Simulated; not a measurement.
All-electron atom: Th I in [Rn] 7s2 6d(up 1.75, down 0.25) (fractional occupations, a model configuration). All-electron calculation, scalar-relativistic Kohn-Sham, PBEsol, spin-polarised, spherical densities, point nucleus. Program: a radial shooting solver on a logarithmic mesh with Libxc functionals.

Normalised radial functions P(r) = r R(r), r in bohr:

| r | 6s down | 6p up | 6d down |
|---|---|---|---|
| 0.0005596 | 0.0421 | 0.0008 | 0.0000 |
| 0.0009044 | 0.0581 | 0.0017 | 0.0000 |
| 0.001462 | 0.0782 | 0.0036 | 0.0000 |
| 0.002362 | 0.1010 | 0.0077 | 0.0001 |
| 0.003817 | 0.1208 | 0.0162 | 0.0002 |
| 0.006169 | 0.1250 | 0.0334 | 0.0008 |
| 0.00997 | 0.0914 | 0.0648 | 0.0026 |
| 0.01611 | -0.0020 | 0.1122 | 0.0085 |
| 0.02604 | -0.1361 | 0.1554 | 0.0250 |
| 0.04208 | -0.1831 | 0.1263 | 0.0623 |
| 0.068 | 0.0253 | -0.0491 | 0.1142 |
| 0.109 | 0.2680 | -0.2185 | 0.1115 |
| 0.1762 | -0.0555 | 0.0093 | -0.0421 |
| 0.2847 | -0.3483 | 0.3077 | -0.1788 |
| 0.4601 | 0.3812 | -0.1927 | 0.0510 |
| 0.7436 | 0.2215 | -0.3697 | 0.2835 |
| 1.202 | -0.8861 | 0.5477 | -0.0773 |
| 1.942 | -0.6959 | 0.8148 | -0.5534 |
| 3.139 | -0.1267 | 0.2971 | -0.5513 |
| 5.072 | -0.0047 | 0.0312 | -0.2848 |
| 8.197 | 0.0000 | 0.0006 | -0.0722 |
| 13.25 | 0.0000 | 0.0000 | -0.0070 |

6s down: eigenvalue -45.775 eV, 5 radial nodes at r = 0.0160, 0.0654, 0.168, 0.372, 0.814 bohr, <r> = 1.53 bohr, 90 % of the charge inside 2.17 bohr. 6p up: eigenvalue -23.537 eV, 4 radial nodes at r = 0.0613, 0.174, 0.404, 0.925 bohr, <r> = 1.88 bohr, 90 % of the charge inside 2.71 bohr. 6d down: eigenvalue -2.709 eV, 3 radial nodes at r = 0.160, 0.430, 1.12 bohr, <r> = 3.19 bohr, 90 % of the charge inside 5.00 bohr.

The run behind this took 0.35 s (wall time) on one thread (processor not recorded).
